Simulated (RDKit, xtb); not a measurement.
Molecule: C4H10O, net charge 0, singlet state. SMILES: COC(C)C

Atoms: C1, C2, C3, O4, C5, H6, H7, H8, H9, H10, H11, H12, H13, H14, H15. Bonds: C1-C2, C1-H6, C1-H7, C1-H8, C2-C3, C2-O4, C2-H9, C3-H10, C3-H11, C3-H12, O4-C5, C5-H13, C5-H14, C5-H15.

Optimised bond lengths (Å) and angles (degrees) at several levels: GFN-FF with xtb; MMFF94 with RDKit; UFF with RDKit; GFN1-xTB with xtb; GFN2-xTB with xtb.

```csv
coordinate,GFN-FF,MMFF94,UFF,GFN1-xTB,GFN2-xTB
C1-C2,1.523,1.526,…,1.533,1.531
C1-H6,1.090,1.094,…,1.089,1.087
C1-H7,1.091,1.095,…,1.089,1.086
C2-C3,1.524,1.525,1.528,1.528,1.526
C2-O4,1.439,1.430,1.418,1.420,1.418
C2-H9,1.103,1.097,…,1.106,1.105
C3-H12,1.091,1.094,…,1.089,1.086
O4-C5,1.407,1.421,…,1.409,1.402
C2-C1-H6,112.0,111.1,…,110.5,111.2
C2-C1-H7,111.4,111.2,…,110.0,109.7
C2-C1-H8,110.1,110.9,…,109.8,109.7
H6-C1-H7,107.7,107.8,…,108.7,108.4
H6-C1-H8,107.7,106.8,…,108.8,108.8
```

What belongs in the gaps?


- C1-C2, UFF: 1.532
- C1-H6, UFF: 1.110
- C1-H7, UFF: 1.111
- C2-H9, UFF: 1.118
- C3-H12, UFF: 1.111
- O4-C5, UFF: 1.411
- C2-C1-H6, UFF: 110.1
- C2-C1-H7, UFF: 110.3
- C2-C1-H8, UFF: 110.5
- H6-C1-H7, UFF: 108.2
- H6-C1-H8, UFF: 108.6
